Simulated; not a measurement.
Species: Sg. Configuration: [Rn] 5f14 6d4 7s2.

Method: scalar-relativistic Kohn-Sham, LDA (Slater exchange, VWN5 correlation), spin-polarised, spherical densities, finite nucleus; open shells are filled with parallel spins first (spin-orbit coupling, left out, can overturn this in heavy ions); Fermi nuclear charge, rms radius 5.97 fm (estimated from 0.836 A^(1/3) + 0.57 fm); hard spherical wall at 3 bohr; computed with a radial shooting solver on a logarithmic mesh with Libxc functionals.

Energy parts (eV):
| part | energy |
|---|---|
| total | -1100220.18 |
| kinetic | 1393687.42 |
| electron-nucleus | -2879210.29 |
| Hartree | 401542.90 |
| exchange-correlation | -16240.20 |

Orbitals (lengths in bohr, moments of r in powers of bohr; r(max) is where P^2 peaks):
orbital	occ.	eigenvalue (eV)	<1/r>	<r^4>	r(max)
1s up	1	-165558.9	163.0	8.816e-08	0.006082
1s down	1	-165558.9	163.0	8.816e-08	0.006082
2s up	1	-32799.09	38.53	0.00001115	0.03816
2s down	1	-32798.96	38.53	0.00001115	0.03816
2p up	3	-25574.52	29.09	0.00001217	0.03433
2p down	3	-25574.40	29.09	0.00001217	0.03433
3s up	1	-8629.579	13.92	0.0003936	0.1095
3s down	1	-8629.523	13.92	0.0003935	0.1095
3p up	3	-6684.323	11.34	0.0005385	0.1162
3p down	3	-6684.266	11.34	0.0005385	0.1162
3d up	5	-5357.606	10.31	0.0004273	0.09577
3d down	5	-5357.516	10.31	0.0004273	0.09577
4s up	1	-2363.555	6.106	0.007463	0.2425
4s down	1	-2363.447	6.106	0.007463	0.2425
4p up	3	-1732.293	5.112	0.01142	0.2669
4p down	3	-1732.186	5.112	0.01141	0.2669
4d up	5	-1227.103	4.594	0.01391	0.2693
4d down	5	-1226.982	4.594	0.01391	0.2693
4f up	7	-736.1840	4.249	0.01325	0.2281
4f down	7	-736.0699	4.249	0.01325	0.2281
5s up	1	-557.3054	2.869	0.1137	0.4873
5s down	1	-557.0668	2.869	0.1137	0.4873
5p up	3	-350.2890	2.392	0.2012	0.5516
5p down	3	-350.0651	2.392	0.2010	0.5516
5d up	5	-171.7526	2.022	0.3703	0.6106
5d down	5	-171.4995	2.023	0.3684	0.6107
5f up	7	-9.2602	1.500	1.518	0.7061
5f down	7	-8.6076	1.511	1.449	0.7052
6s up	1	-71.3357	1.227	2.545	1.002
6s down	1	-70.1452	1.236	2.486	0.9995
6p up	3	-22.7361	0.9370	6.015	1.236
6p down	3	-20.7652	0.9453	5.903	1.228
6d up	4	17.0101	0.7223	12.15	1.651
6d down	0	19.4571	0.7247	12.13	1.644
6f up	0	55.1043	0.6881	18.45	2.065
6f down	0	57.3773	0.6804	18.59	2.068
7s up	1	23.4443	0.6972	18.33	2.051
7s down	1	25.6430	0.6926	18.43	2.053
7p up	0	49.3590	0.7366	20.09	2.227
7p down	0	51.1987	0.7325	20.24	2.228
7d up	0	87.0634	0.7942	19.39	2.369
7d down	0	88.7639	0.7947	19.44	2.370

The highest occupied level is 7s down at 25.643 eV. The configuration is held as typed, so some empty levels lie below it. The electron density at the nucleus is 2.33e+07 e/bohr^3 (large components only). Spin moment in Bohr magnetons: 4. The spin density at the nucleus is -67.2 e/bohr^3 (1s -1.2, 2s -6.1, 3s 1.8, 4s 2.3, 5s 0.4, 6s -111.9, 7s 47.5).

The calculation behind this needed 0.43 s (wall time) on one thread (processor not recorded).
